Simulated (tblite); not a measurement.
Run record: molecular-dynamics run, `C=C1C=C1CCC`.

Computed with GFN2-xTB (tblite), gas phase: Langevin dynamics at 400 K from the optimised GFN2-xTB geometry, time step 0.5 fs, friction 0.01 fs⁻¹, 2000 steps. A driver script takes a list of jobs; this job's settings line and coordinates (Å) are shown. «temperature» is in K, «steps» counts time steps and «every» is the stride of the printed frames; «frames» go on to single points.

Command:
```bash
OMP_NUM_THREADS=1 python probes_run.py task.json out
```

Input:
```
{"job": {"kind": "md", "xc": "GFN2-xTB", "basis": "xTB", "temperature": 400, "steps": 2000, "every": 50, "frames": 5}, "charge": 0, "multiplicity": 1}
C      3.472161     0.728742    -0.131634
C      2.385974     0.001738    -0.030729
C      1.688867    -1.263665     0.085103
C      0.946643    -0.163354     0.053298
C     -0.373740     0.472656     0.080637
C     -1.512805    -0.540932     0.204134
C     -2.868725     0.151976     0.231080
H      4.450484     0.279701    -0.153366
H      3.426339     1.802543    -0.197226
H      1.747410    -2.323058     0.149666
H     -0.403900     1.176147     0.919943
H     -0.494008     1.063892    -0.833778
H     -1.469206    -1.233506    -0.639250
H     -1.377598    -1.121857     1.118989
H     -2.931242     0.834332     1.076302
H     -3.022621     0.723169    -0.682084
H     -3.671030    -0.576494     0.318842
```

Output:
```
t/fs     T/K      E/eV
    0.0   345.3   -543.24691
   25.0   256.7   -542.70967
   50.0   409.8   -542.59094
   75.0   424.6   -542.65486
  100.0   242.2   -542.42273
  125.0   401.0   -542.50162
  150.0   348.1   -542.74938
  175.0   272.2   -542.58190
  200.0   324.9   -542.65775
  225.0   340.2   -542.43279
  250.0   343.6   -542.36066
  275.0   433.4   -542.44014
  300.0   359.7   -542.38707
  325.0   385.5   -542.49665
  350.0   349.4   -542.34167
  375.0   441.4   -542.48016
  400.0   352.0   -542.49131
  425.0   393.3   -542.55834
  450.0   423.5   -542.77355
  475.0   311.4   -542.51581
  500.0   373.9   -542.59563
  525.0   356.9   -542.38340
  550.0   390.3   -542.32968
  575.0   466.8   -542.35446
  600.0   422.8   -542.77108
  625.0   283.4   -542.41843
  650.0   410.8   -542.58920
  675.0   350.7   -542.23268
  700.0   385.4   -542.37906
  725.0   512.1   -542.60985
  750.0   507.7   -542.50012
  775.0   423.1   -542.26833
  800.0   598.0   -542.34969
  825.0   484.6   -542.03162
  850.0   442.6   -541.89760
  875.0   670.0   -542.28065
  900.0   513.0   -541.79240
  925.0   467.0   -541.99594
  950.0   445.5   -542.18973
  975.0   418.5   -542.22918
 1000.0   487.3   -542.53552
```

E is the potential energy; T comes from the kinetic energy over all 3N coordinates.

Question: Sum up the printed frames.

Answer: 41 frames over 1000 fs. T runs from 242 K (100 fs) to 670 K (875 fs), with a mean of 404 K over all frames and 448 K from 500 fs on. E starts at -543.247 eV, peaks 1.455 eV above that at 900 fs, and averages 0.926 eV above it from 500 fs on.

Question: Give the last frame.

Answer: 0.55 Å rms from the start after alignment:
```
atom  x, y, z in Å  |  force x, y, z in eV/Å
C1      1.889    1.911    0.958    1.828  -0.171   0.911
C2      0.757    1.485    1.468    1.963   0.965  -1.692
C3      0.070    0.798    2.482   -2.172  -1.468   0.264
C4     -0.562    0.983    1.289    0.368   0.132   1.058
C5     -1.707    0.787    0.396   -0.630   1.265   3.094
C6     -2.264   -0.564    0.735   -1.687  -0.697  -1.021
C7     -3.725   -0.594    0.301   -1.284   0.081  -0.220
H8      2.807    1.741    1.580   -0.831   0.549  -0.414
H9      2.131    2.404    0.025   -0.698  -0.309   0.141
H10    -0.031    0.264    3.432    0.338   0.615  -0.773
H11    -2.440    1.584    0.783    0.521  -0.823  -0.703
H12    -1.529    0.967   -0.619    0.436   0.099  -1.337
H13    -1.728   -1.368    0.231    0.132   0.054  -0.013
H14    -2.302   -0.769    1.778    0.505   0.037   0.935
H15    -4.360    0.183    0.795    0.664  -0.728   0.035
H16    -3.845   -0.390   -0.741    0.316   0.411  -0.932
H17    -4.221   -1.564    0.375    0.230  -0.013   0.668
```

On Arm Neoverse V2, one thread, shared host with 32 logical CPUs at a one-minute load of 9.0, this took 8.1 s and 0.18 GiB of memory at its peak.
